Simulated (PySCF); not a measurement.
CH3OS, charge -1, singlet, at a GFN2-xTB geometry (a state made from the parent by changing its charge); HF/6-31G** (PySCF).

Input for PySCF:
```python
from pyscf import gto, scf

mol = gto.M(
    atom='''
C    -1.428612    0.330961    0.086486
S     0.217710   -0.492669   -0.169667
O     1.290266    0.557391    0.224898
H    -1.540656    0.620627    1.130924
H    -2.188464   -0.397162   -0.187455
H    -1.504687    1.214335   -0.546896
''',
    basis='6-31g**',
    charge=-1,
    spin=0,
    verbose=4,
)

mf = scf.RHF(mol)
mf.kernel()
```

Task: What does PySCF print? Leave out banner, timings and long lists.

Result: 
```
PySCF version 2.14.0

[INPUT] verbose = 4
[INPUT] num. atoms = 6
[INPUT] num. electrons = 34
[INPUT] charge = -1
[INPUT] spin (= nelec alpha-beta = 2S) = 0
[INPUT] symmetry False subgroup None
[INPUT] Mole.unit = angstrom
[INPUT] Symbol           X                Y                Z      unit          X                Y                Z       unit  Magmom
[INPUT]  1 C     -1.428612000000   0.330961000000   0.086486000000 AA   -2.699685418267   0.625425647912   0.163434853609 Bohr   0.0
[INPUT]  2 S      0.217710000000  -0.492669000000  -0.169667000000 AA    0.411412274579  -0.931009480063  -0.320624162377 Bohr   0.0
[INPUT]  3 O      1.290266000000   0.557391000000   0.224898000000 AA    2.438249367838   1.053316334297   0.424995625962 Bohr   0.0
[INPUT]  4 H     -1.540656000000   0.620627000000   1.130924000000 AA   -2.911417892168   1.172815055510   2.137136627698 Bohr   0.0
[INPUT]  5 H     -2.188464000000  -0.397162000000  -0.187455000000 AA   -4.135597593470  -0.750527407085  -0.354238610680 Bohr   0.0
[INPUT]  6 H     -1.504687000000   1.214335000000  -0.546896000000 AA   -2.843446333193   2.294760573474  -1.033483658620 Bohr   0.0

nuclear repulsion = 104.341570374041
number of shells = 29
number of NR pGTOs = 126
number of NR cGTOs = 61
basis = 6-31g**
ecp = {}

******** <class 'pyscf.scf.hf.RHF'> ********
method = RHF
initial guess = minao
damping factor = 0
level_shift factor = 0
DIIS = <class 'pyscf.scf.diis.CDIIS'>
diis_start_cycle = 1
diis_space = 8
diis_damp = 0
SCF conv_tol = 1e-09
SCF conv_tol_grad = None
SCF max_cycles = 50
direct_scf = True
direct_scf_tol = 1e-13
Set gradient conv threshold to 3.16228e-05
Initial guess from minao.
init E= -512.040304178066
  HOMO = -0.198334337869203  LUMO = 0.0714155876538447  gap/eV = 7.34027
cycle= 1 E= -511.786475622008  delta_E= 0.254  |g|= 0.724  |ddm|= 2.44
  HOMO = 0.091359824300751  LUMO = 0.380020292888258  gap/eV = 7.85485
cycle= 2 E= -511.854482960558  delta_E= -0.068  |g|= 0.548  |ddm|= 1.43
  HOMO = -0.0217968681985585  LUMO = 0.406831224868804  gap/eV = 11.66356
cycle= 3 E= -511.914249458907  delta_E= -0.0598  |g|= 0.0534  |ddm|= 0.569
  HOMO = -0.0384995544408615  LUMO = 0.410259704636083  gap/eV = 12.21136
cycle= 4 E= -511.915531393175  delta_E= -0.00128  |g|= 0.0138  |ddm|= 0.105
  HOMO = -0.0354978300376589  LUMO = 0.411822480968632  gap/eV = 12.17221
cycle= 5 E= -511.915636751273  delta_E= -0.000105  |g|= 0.00459  |ddm|= 0.0325
  HOMO = -0.0366264300454469  LUMO = 0.411800354822878  gap/eV = 12.20231
cycle= 6 E= -511.915649979809  delta_E= -1.32e-05  |g|= 0.0014  |ddm|= 0.013
  HOMO = -0.036787915602114  LUMO = 0.41173484940302  gap/eV = 12.20493
cycle= 7 E= -511.9156515167  delta_E= -1.54e-06  |g|= 0.000473  |ddm|= 0.0048
  HOMO = -0.0367962522077696  LUMO = 0.411813171054186  gap/eV = 12.20728
cycle= 8 E= -511.915651643206  delta_E= -1.27e-07  |g|= 0.000131  |ddm|= 0.00128
  HOMO = -0.0368182542719073  LUMO = 0.411813282043029  gap/eV = 12.20789
cycle= 9 E= -511.91565165585  delta_E= -1.26e-08  |g|= 3.35e-05  |ddm|= 0.000451
  HOMO = -0.0368167859205992  LUMO = 0.411814675173994  gap/eV = 12.20788
cycle= 10 E= -511.915651656973  delta_E= -1.12e-09  |g|= 1.3e-05  |ddm|= 0.000122
  HOMO = -0.0368157224593308  LUMO = 0.411814689841015  gap/eV = 12.20786
cycle= 11 E= -511.915651657174  delta_E= -2.01e-10  |g|= 3.9e-06  |ddm|= 5.88e-05
  HOMO = -0.0368158621301435  LUMO = 0.411814597300819  gap/eV = 12.20786
Extra cycle  E= -511.915651657185  delta_E= -1.05e-11  |g|= 2.22e-06  |ddm|= 9.4e-06
converged SCF energy = -511.915651657185
```
